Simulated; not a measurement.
Reactions of FGeH₃OS (`[OH][GeH]([F])[SH]`).

Calculated with an electronic-structure code (gas phase, PBE0-D4/def2-TZVP geometries, no zero-point term in ΔE). CBS: MP2 limit from def2 TZ/QZ plus the TZ coupled-cluster correction, frozen cores. This one scheme is used for every species. DFT in def2-TZVPP. Elements past krypton have def2 core potentials. For Ge, In, Se, Sn outer-core shells are correlated without core-valence functions, which leaves a few kJ/mol of doubt a bond. Scalar relativity is left out up to krypton. One conformer a species, not always the lowest.

| reaction | CCSD(T)/CBS(def2) (kJ/mol) |
| --- | --- |
| `[OH][GeH]([F])[SH]` + SiH₄ → `[OH][GeH]([SiH3])[SH]` + H–F | ? |
| `[OH][GeH]([F])[SH]` + NH₃ → `[NH2][GeH]([OH])[SH]` + H–F | 53 |
| `[OH][GeH]([F])[SH]` + NH₃ → `[NH2][GeH]([OH])[F]` + H₂S | 27 |
| `[OH][GeH]([F])[SH]` + H₂Se → `[OH][GeH]([SH])[SeH]` + H–F | 3 |
| `[OH][GeH]([F])[SH]` + `[SiH3]S` → `[OH][GeH]([F])[S][SiH3]` + H₂S | -9 |
| `[OH][GeH]([F])[SH]` + H–F → `[OH][GeH]([F])[F]` + H₂S | ? |
| `[OH][GeH]([F])[SH]` + `[SH][SnH2][SeH]` → `[OH][GeH]([SH])[SeH]` + `[F][SnH2][SH]` | 30 |
| `[OH][GeH]([F])[SH]` + `CF` → `[OH][GeH]([SH])[CH2]F` + H–F | 93 |
| `[OH][GeH]([F])[SH]` + CH₃NH₂ → `N[CH2][GeH]([F])[SH]` + H₂O | ? |
| `[OH][GeH]([F])[SH]` + `[SiH3][O][InH][O][SiH3]` → `[OH][GeH2][F]` + `[SiH3][O][In]([SH])[O][SiH3]` | -27 |

**Question.** Fill in the missing values. (Estimate.)

**Answer.** Computed: `[OH][GeH]([F])[SH]` + SiH₄ → `[OH][GeH]([SiH3])[SH]` + H–F: +51.4 kJ/mol; `[OH][GeH]([F])[SH]` + H–F → `[OH][GeH]([F])[F]` + H₂S: -18.8 kJ/mol; `[OH][GeH]([F])[SH]` + CH₃NH₂ → `N[CH2][GeH]([F])[SH]` + H₂O: +49.6 kJ/mol.

Largest T1 diagnostic: 0.015, for `[SiH3][O][InH][O][SiH3]`.

Wall-clock times of runs on species here (2 to 13 atoms): PBE0-D4/def2-TZVPP single point (23 runs), 0.15 to 9.5 s each on 2 to 4 threads, plus one NVIDIA H100 GPU for one of the runs; PBE0-D4/def2-TZVP vibrational analysis (18 runs), 0.8 s to 8 min each on 2 to 4 threads, plus one NVIDIA H100 GPU for one of the runs. They ran on AMD EPYC 7R13 or Arm Neoverse V1 (where recorded). Some hosts and some GPUs were shared with other jobs. The program was a development build.
